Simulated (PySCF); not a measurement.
Diatomics of Sn with the halogens

HF with double-zeta basis sets in PySCF, for the lowest determinant that a PBE0 search found; no spin–orbit coupling. De refers to high-spin ground-configuration atoms. A positive dipole means M(−)Sn(+).

```json
{"M": "F", "basis": "x2c-SVPall", "reference": "UHF", "state (unpaired electrons)": "doublet (π ↑)", "Re (Å)": "1.948", "ωe (cm⁻¹)": "630", "De (eV)": "2.82", "μ (D)": "3.05"}
{"M": "Cl", "basis": "x2c-SVPall", "reference": "UHF", "state (unpaired electrons)": "doublet (π ↑)", "Re (Å)": "2.403", "ωe (cm⁻¹)": "355", "De (eV)": "2.51", "μ (D)": "3.14"}
{"M": "Br", "basis": "def2-SVP", "reference": "UHF", "state (unpaired electrons)": "doublet (π ↑)", "Re (Å)": "2.563", "ωe (cm⁻¹)": "241", "De (eV)": "2.23", "μ (D)": "3.28"}
{"M": "I", "basis": "def2-SVP", "reference": "UHF", "state (unpaired electrons)": "doublet (π ↑)", "Re (Å)": "2.774", "ωe (cm⁻¹)": "189", "De (eV)": "1.80", "μ (D)": "3.29"}
{"M": "At", "basis": "def2-SVP", "reference": "UHF", "state (unpaired electrons)": "doublet (π ↑)", "Re (Å)": "2.860", "ωe (cm⁻¹)": "164", "De (eV)": "1.57", "μ (D)": "2.95"}
```

(1) By what factor does the harmonic wavenumber vary along the series?

The rows differ in basis set, which adds steps of its own.

Down a group the atoms grow and get heavier, so bonds lengthen and wavenumbers fall; this series shows no clear exception.

Spin–orbit coupling is left out, which matters for elements this heavy, above all for dissociation energies. Hartree–Fock leaves out correlation, which carries a large part of most bond energies and some tenths to 1 eV of ionisation energies. States were picked by a PBE0 search and need not be the measured ground states.

Answers

(1) At HF it runs from 164 cm⁻¹ (SnAt) to 630 cm⁻¹ (SnF), a factor of 3.84.
